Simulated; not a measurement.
## Nudged elastic band run: H6O4SSi

Input file:

```yaml
crystal:
  periodic: [false, false, false]
  atoms:
    - { symbol: Si, position_ang: [-0.426496, -0.242308, 0.01487] }
    - { symbol: O, position_ang: [-0.61755, -0.153121, 1.654296] }
    - { symbol: H, position_ang: [-0.270533, 0.685923, 2.03831] }
    - { symbol: O, position_ang: [1.128682, 0.134435, -0.522811] }
    - { symbol: H, position_ang: [1.70172, -0.653723, -0.546784] }
    - { symbol: O, position_ang: [-1.442082, 0.864263, -0.696608] }
    - { symbol: H, position_ang: [-1.28102, 0.989978, -1.647905] }
    - { symbol: O, position_ang: [-0.669208, -1.824374, -0.447081] }
    - { symbol: H, position_ang: [-1.296468, -2.308407, 0.118109] }
    - { symbol: S, position_ang: [1.569182, 2.237907, 2.076933] }
    - { symbol: H, position_ang: [1.717702, 1.562429, 0.889729] }
    - { symbol: H, position_ang: [2.217169, 1.253298, 2.757642] }
basis:
  gaussian: { orbitals: def2-SVP }
hamiltonian:
  xc: pbe
  dispersion: d4
neb:
  order_check: false
  images: 5
  f_tol: 0.03
  max_iterations: 60
  final_atoms:
    - { symbol: Si, position_ang: [0.50389585, 0.28663648, -0.21348841] }
    - { symbol: O, position_ang: [-0.99179365, -0.08051478, 2.46594441] }
    - { symbol: H, position_ang: [-1.48423627, 0.39670638, 1.76158557] }
    - { symbol: O, position_ang: [1.00713782, 0.12706261, -1.79278629] }
    - { symbol: H, position_ang: [1.33299139, -0.76645358, -2.002091] }
    - { symbol: O, position_ang: [-0.96126644, 1.11690594, -0.21135117] }
    - { symbol: H, position_ang: [-1.44739698, 1.01628048, -1.05079241] }
    - { symbol: O, position_ang: [0.42348759, -1.22906576, 0.45133944] }
    - { symbol: H, position_ang: [-0.07152089, -1.13694104, 1.3151701] }
    - { symbol: S, position_ang: [1.70252592, 1.61606072, 0.99467214] }
    - { symbol: H, position_ang: [2.59705527, 0.63514412, 1.30293422] }
    - { symbol: H, position_ang: [-0.27978163, 0.56447843, 2.66756339] }
  initial_path:
    images:
      - { positions_ang: [[-0.426496, -0.242308, 0.01487], [-0.61755, -0.153121, 1.654296], [-0.270533, 0.685923, 2.03831], [1.128682, 0.134435, -0.522811], [1.70172, -0.653723, -0.546784], [-1.442082, 0.864263, -0.696608], [-1.28102, 0.989978, -1.647905], [-0.669208, -1.824374, -0.447081], [-1.296468, -2.308407, 0.118109], [1.569182, 2.237907, 2.076933], [1.717702, 1.562429, 0.889729], [2.217169, 1.253298, 2.757642]] }
      - { positions_ang: [[-0.27994383, -0.17146162, 0.01295907], [-0.41630985, -0.07795472, 1.78165933], [-0.48646537, 0.38360554, 2.15110172], [1.287074, 0.08743066, -0.52554484], [1.78510514, -0.75334528, -0.56304631], [-1.23265253, 1.00446924, -0.67382962], [-1.44092482, 0.99740709, -1.38188521], [-0.68836238, -1.70025036, -0.46112396], [-1.25647028, -2.16981785, 0.17885666], [1.45624096, 2.15633252, 1.61801034], [1.91514953, 1.58605309, 1.09833064], [1.68865741, 1.20383167, 2.45321218]] }
      - { positions_ang: [[-0.13339165, -0.10061524, 0.01104814], [-0.21506969, -0.00278843, 1.90902265], [-0.70239774, 0.08128808, 2.26389343], [1.445466, 0.04042631, -0.52827867], [1.86849028, -0.85296756, -0.57930862], [-1.02322305, 1.14467549, -0.65105124], [-1.60082964, 1.00483619, -1.11586541], [-0.70751676, -1.57612671, -0.47516693], [-1.21647255, -2.03122869, 0.23960432], [1.34329993, 2.07475804, 1.15908769], [2.11259705, 1.60967719, 1.30693228], [1.16014582, 1.15436534, 2.14878237]] }
      - { positions_ang: [[0.01316052, -0.02976886, 0.00913721], [-0.01382954, 0.07237785, 2.03638598], [-0.91833011, -0.22102938, 2.37668515], [1.603858, -0.00657803, -0.53101251], [1.95187542, -0.95258984, -0.59557094], [-0.81379358, 1.28488173, -0.62827286], [-1.76073446, 1.01226528, -0.84984562], [-0.72667114, -1.45200307, -0.48920989], [-1.17647483, -1.89263954, 0.30035198], [1.23035889, 1.99318357, 0.70016503], [2.31004458, 1.63330128, 1.51553392], [0.63163424, 1.10489901, 1.84435255]] }
      - { positions_ang: [[0.17673896, 0.07569959, -0.06507133], [-0.33981757, 0.02141364, 2.17957212], [-1.1069655, -0.01511746, 2.17165196], [1.40495127, 0.03796885, -0.95160377], [1.74558075, -0.89054442, -1.06441096], [-0.8629512, 1.2288898, -0.48929896], [-1.65628863, 1.01360368, -0.91682788], [-0.3432849, -1.37769063, -0.17569345], [-0.80815685, -1.64074004, 0.63862469], [1.3877479, 1.86747595, 0.79833407], [2.40571481, 1.30058223, 1.44466735], [0.32782895, 0.92475882, 2.11875616]] }
      - { positions_ang: [[0.34031741, 0.18116803, -0.13927987], [-0.66580561, -0.02955057, 2.32275827], [-1.29560089, 0.19079446, 1.96661877], [1.20604455, 0.08251573, -1.37219503], [1.53928607, -0.828499, -1.53325098], [-0.91210882, 1.17289787, -0.35032506], [-1.55184281, 1.01494208, -0.98381015], [0.04010135, -1.30337819, 0.137823], [-0.43983887, -1.38884054, 0.9768974], [1.54513691, 1.74176834, 0.89650311], [2.50138504, 0.96786317, 1.37380078], [0.02402366, 0.74461862, 2.39315978]] }
      - { positions_ang: [[0.50389585, 0.28663648, -0.21348841], [-0.99179365, -0.08051478, 2.46594441], [-1.48423627, 0.39670638, 1.76158557], [1.00713782, 0.12706261, -1.79278629], [1.33299139, -0.76645358, -2.002091], [-0.96126644, 1.11690594, -0.21135117], [-1.44739698, 1.01628048, -1.05079241], [0.42348759, -1.22906576, 0.45133944], [-0.07152089, -1.13694104, 1.3151701], [1.70252592, 1.61606072, 0.99467214], [2.59705527, 0.63514412, 1.30293422], [-0.27978163, 0.56447843, 2.66756339]] }
```

Command:

```bash
$ dft run input.yaml --threads 4 --pin off --max-ram 5120MiB --backend cpu --events-out ev --progress --plain --runs-dir out
```

Output, in part (warnings, iteration lines, the closing report on the highest movable image, with atoms numbered from 0):

```
NEB end point (image 0): max|allowed force component| = 2.819e-2 eV/Å (the criterion of neb.relax_end_points is 1.000e-2)
NEB end point (image 6): max|allowed force component| = 1.783e-2 eV/Å (the criterion of neb.relax_end_points is 1.000e-2)
NEB iter   1: max|band force component| = 6.569e1 eV/Å  barrier→ = 20.0846 eV  barrier← = 19.9608 eV  Δτ_max = 0.2000 Å  (202 SCF iters)
NEB iter   2: max|band force component| = 1.329e1 eV/Å  barrier→ = 3.5992 eV  barrier← = 3.4754 eV  Δτ_max = 0.2000 Å  (164 SCF iters)
NEB iter   3: max|band force component| = 7.848e0 eV/Å  barrier→ = 1.6627 eV  barrier← = 1.5389 eV  Δτ_max = 0.2000 Å  (154 SCF iters)
NEB iter   4: max|band force component| = 2.518e0 eV/Å  barrier→ = 1.5050 eV  barrier← = 1.3812 eV  Δτ_max = 0.1970 Å  (158 SCF iters)
NEB iter   5: max|band force component| = 1.690e0 eV/Å  barrier→ = 1.3890 eV  barrier← = 1.2651 eV  Δτ_max = 0.1907 Å  (154 SCF iters)
NEB iter   6: max|band force component| = 8.137e-1 eV/Å  barrier→ = 1.2949 eV  barrier← = 1.1711 eV  Δτ_max = 0.1988 Å  (144 SCF iters)
NEB iter   7: max|band force component| = 5.089e-1 eV/Å  barrier→ = 1.3548 eV  barrier← = 1.2310 eV  Δτ_max = 0.1331 Å  (143 SCF iters)
NEB iter   8: max|band force component| = 3.978e-1 eV/Å  barrier→ = 1.3412 eV  barrier← = 1.2173 eV  CI = image 3  Δτ_max = 0.1710 Å  (143 SCF iters)
NEB iter   9: max|band force component| = 4.308e-1 eV/Å  barrier→ = 1.3991 eV  barrier← = 1.2753 eV  CI = image 3  Δτ_max = 0.0870 Å  (147 SCF iters)
NEB iter  10: max|band force component| = 4.014e-1 eV/Å  barrier→ = 1.3725 eV  barrier← = 1.2487 eV  CI = image 3  Δτ_max = 0.0432 Å  (144 SCF iters)
NEB iter  11: max|band force component| = 3.105e-1 eV/Å  barrier→ = 1.3341 eV  barrier← = 1.2103 eV  CI = image 3  Δτ_max = 0.0434 Å  (143 SCF iters)
NEB iter  12: max|band force component| = 2.105e-1 eV/Å  barrier→ = 1.3035 eV  barrier← = 1.1796 eV  CI = image 3  Δτ_max = 0.0870 Å  (144 SCF iters)
NEB iter  13: max|band force component| = 1.401e-1 eV/Å  barrier→ = 1.2690 eV  barrier← = 1.1452 eV  CI = image 3  Δτ_max = 0.0869 Å  (143 SCF iters)
NEB iter  14: max|band force component| = 1.727e-1 eV/Å  barrier→ = 1.2505 eV  barrier← = 1.1267 eV  CI = image 3  Δτ_max = 0.0434 Å  (143 SCF iters)
NEB iter  15: max|band force component| = 1.454e-1 eV/Å  barrier→ = 1.2423 eV  barrier← = 1.1185 eV  CI = image 3  Δτ_max = 0.0437 Å  (140 SCF iters)
NEB iter  16: max|band force component| = 1.160e-1 eV/Å  barrier→ = 1.2346 eV  barrier← = 1.1108 eV  CI = image 3  Δτ_max = 0.0434 Å  (140 SCF iters)
NEB iter  17: max|band force component| = 1.103e-1 eV/Å  barrier→ = 1.2281 eV  barrier← = 1.1042 eV  CI = image 3  Δτ_max = 0.0435 Å  (143 SCF iters)
NEB iter  18: max|band force component| = 8.833e-2 eV/Å  barrier→ = 1.2228 eV  barrier← = 1.0990 eV  CI = image 3  Δτ_max = 0.0435 Å  (143 SCF iters)
NEB iter  19: max|band force component| = 9.846e-2 eV/Å  barrier→ = 1.2196 eV  barrier← = 1.0958 eV  CI = image 3  Δτ_max = 0.0216 Å  (141 SCF iters)
NEB iter  20: max|band force component| = 7.681e-2 eV/Å  barrier→ = 1.2183 eV  barrier← = 1.0945 eV  CI = image 3  Δτ_max = 0.0217 Å  (141 SCF iters)
NEB iter  21: max|band force component| = 6.460e-2 eV/Å  barrier→ = 1.2175 eV  barrier← = 1.0936 eV  CI = image 3  Δτ_max = 0.0216 Å  (141 SCF iters)
NEB iter  22: max|band force component| = 6.074e-2 eV/Å  barrier→ = 1.2167 eV  barrier← = 1.0929 eV  CI = image 3  Δτ_max = 0.0216 Å  (136 SCF iters)
NEB iter  23: max|band force component| = 4.331e-2 eV/Å  barrier→ = 1.2163 eV  barrier← = 1.0925 eV  CI = image 3  Δτ_max = 0.0216 Å  (144 SCF iters)
NEB iter  24: max|band force component| = 3.741e-2 eV/Å  barrier→ = 1.2162 eV  barrier← = 1.0923 eV  CI = image 3  Δτ_max = 0.0216 Å  (141 SCF iters)
NEB iter  25: max|band force component| = 2.704e-2 eV/Å  barrier→ = 1.2162 eV  barrier← = 1.0923 eV  CI = image 3  Δτ_max = 0.0000 Å  (278 SCF iters)
Total energy: -26973.32976711 eV, -991.2515857618 hartree
Atom 0 at     0.139490     0.229218     0.112798 Å, force    -0.003747     0.003879    -0.015296 eV/Å
Atom 1 at    -0.092992     0.041990     1.958095 Å, force     0.001403     0.012384     0.015093 eV/Å
Atom 2 at    -1.030727    -0.083662     2.214996 Å, force     0.000563    -0.003101     0.000235 eV/Å
Atom 3 at     1.648660    -0.309131    -0.400954 Å, force     0.014495     0.004081     0.002894 eV/Å
Atom 4 at     1.530824    -1.138415    -0.903166 Å, force    -0.009884    -0.001050     0.000610 eV/Å
Atom 5 at    -0.886817     1.299412    -0.671148 Å, force    -0.001438    -0.001957     0.001082 eV/Å
Atom 6 at    -1.603452     0.772993    -1.078664 Å, force    -0.000303     0.000027    -0.000924 eV/Å
Atom 7 at    -0.831539    -1.157669    -0.208328 Å, force    -0.001633     0.001157    -0.001010 eV/Å
Atom 8 at    -0.534068    -1.976705     0.223570 Å, force     0.002359     0.000756     0.001671 eV/Å
Atom 9 at     1.215248     2.191861     1.062650 Å, force     0.002180    -0.005690    -0.001032 eV/Å
Atom 10 at     2.400410     1.559175     1.290160 Å, force     0.001254     0.002343     0.000952 eV/Å
Atom 11 at     0.376060     1.117231     2.088692 Å, force    -0.005248    -0.012830    -0.004275 eV/Å
Dipole moment:    -0.306187    -0.707760     0.344990 e Å
```

The forces met the threshold. A vibrational analysis at the climbing image gives one clearly imaginary mode, 584i cm⁻¹: a first-order saddle point. The orbitals stay closed-shell, which can raise the energy where a bond breaks towards radicals; this wasn't checked here.

Final band (atoms are numbered from 1 in the order of the input):

| image | path coordinate (Å) | energy (eV) | Si1–O2 (Å) | S10–H12 (Å) | Si1–S10 (Å) |
| --- | --- | --- | --- | --- | --- |
| 0 | 0.00 | 0.00 | 1.65 | 1.36 | 3.79 |
| 1 | 1.49 | 0.13 | 1.67 | 1.36 | 3.86 |
| 2 | 2.98 | 0.29 | 1.68 | 1.37 | 3.60 |
| 3 | 4.47 | 1.22 | 1.87 | 1.71 | 2.43 |
| 4 | 6.25 | 0.62 | 3.07 | 2.21 | 2.18 |
| 5 | 8.03 | 0.16 | 3.37 | 2.37 | 2.18 |
| 6 | 9.81 | 0.12 | 3.09 | 2.80 | 2.16 |

Run time: 2.9 min on 4 threads of Arm Neoverse V1 (shared host), peak memory 0.18 GiB.
